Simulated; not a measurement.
Basis sets compared for BCl2(NCO) (BCNCl₂O). The state is a singlet with charge 0. Geometry r2SCAN-D4/def2-SVP. The program on 4 threads of Arm Neoverse V2 on a shared host; times are rough, and most runs start from earlier orbitals.

```xyz
6

B    -0.150    0.127    0.981
Cl   -1.749   -0.157    1.652
Cl    1.155    0.633    2.043
N     0.083   -0.048   -0.390
C     0.248   -0.203   -1.570
O     0.413   -0.352   -2.717
```

B3LYP takes the VWN-RPA correlation.

Binding counts from free atoms (B doublet, Cl doublet, N quartet, C triplet, O triplet) in the same basis, without a counterpoise term.

```csv
level,functions,energy (Eh),HOMO (eV),LUMO (eV),binding per atom (eV),wall time
HF/STO-3G,38,-1098.6143,-10.12,4.32,2.99,0.1 s
HF/6-31G,62,-1110.8130,-12.56,1.45,2.56,0.25 s
PBE-D4/def2-SVP,92,-1112.4526,-7.35,-2.59,5.19,0.65 s
PBE-D4/def2-TZVP,198,-1112.9841,-7.57,-2.87,5.08,1.4 s
r2SCAN-D4/def2-TZVP,198,-1113.4117,-7.91,-2.63,4.85,3.2 s
B3LYP-D4/6-31G,62,-1113.3518,-8.73,-2.27,4.31,0.65 s
B3LYP-D4/def2-TZVP,198,-1113.6086,-8.72,-2.18,4.77,2 s
PBE0-D4/def2-SVP,92,-1112.5233,-8.85,-1.77,4.95,0.85 s
PBE0-D4/def2-TZVP,198,-1113.0513,-9.00,-2.00,4.85,2 s
```

Problem. Estimate the rows for PBE-D4/def2-TZVPD, r2SCAN-D4/def2-TZVPD, PBE0-D4/def2-TZVPD.

Solution. 
```csv
level,functions,energy (Eh),HOMO (eV),LUMO (eV),binding per atom (eV),wall time
PBE-D4/def2-TZVPD,243,-1112.9858,-7.62,-2.95,5.07,2.2 s
r2SCAN-D4/def2-TZVPD,243,-1113.4127,-7.94,-2.68,4.84,4.5 s
PBE0-D4/def2-TZVPD,243,-1113.0525,-9.04,-2.07,4.85,3.4 s
```
